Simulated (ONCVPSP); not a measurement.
## astatine, ONCV: configuration errors across variants

| Property | Result |
| --- | --- |
| Element | At (Z = 85) |
| Generator | ONCVPSP 4.0.1 |
| Type | optimised norm-conserving Vanderbilt (ONCV) |
| Functional | PBE |
| Relativity | scalar-relativistic |
| Frozen core | [Kr] 4d10 4f14 |
| Valence charge | 25 |
| Reference configuration | 5s2 5p6 5d10 6s2 6p4 (charge +1) |
| Partial waves | 5s+6s: rc 1.45 bohr, ncon 4, nbas 8, qcut 9.1 1/bohr, 2 projectors; 5p+6p: rc 1.40 bohr, ncon 4, nbas 7, qcut 8 1/bohr, 2 projectors; 5d: rc 1.70 bohr, ncon 4, nbas 9, qcut 9.5 1/bohr, 2 projectors, debl 0.8 Ha; f scattering state at 0.05 Ha: rc 1.40 bohr, ncon 4, nbas 7, qcut 7.4 1/bohr, 1 projector |
| Local potential | polynomial inside 0.95 bohr (lpopt 5, dvloc0 6 Ha) |
| Core correction | none |

In the d channel the program set the typed energies aside and used -1.785, 0.250 Ha.

All-electron excitation energies from the reference (eV): (1) 5s2 5p6 5d10 6s2 6p5 -10.485; (2) 5s2 5p6 5d10 6s2 6p3 18.703; (3) 5s2 5p6 5d10 6s2 6p2 46.330; (4) 5s2 5p6 5d9 6s2 6p6 24.262.

3 further variants failed, have other tests or another functional or relativity, and are left out.

Errors AE − PS in meV (a dash: test not solved or not reliable):

```csv
change,(1),(2),(3),(4),bound ghosts,GHOST(+) flags above zero
base,+4.6,-9.0,-23,-16,none,s
s: nproj 3,+4.6,-9.0,-23,-16,none,s
"local potential polynomial inside 1.10 bohr (lpopt 5, dvloc0 0 Ha)",+4.6,-9.0,-23,-16,none,s
```

Q: Give the same row for: s: ncon 3, nbas 7.

A: +4.6, -8.9, -23, -16; bound ghosts: none; GHOST(+) flags above zero: s.

Run times: 4 timed runs behind this needed 5.7 to 6.4 s of wall time each, on one thread (processor not recorded).
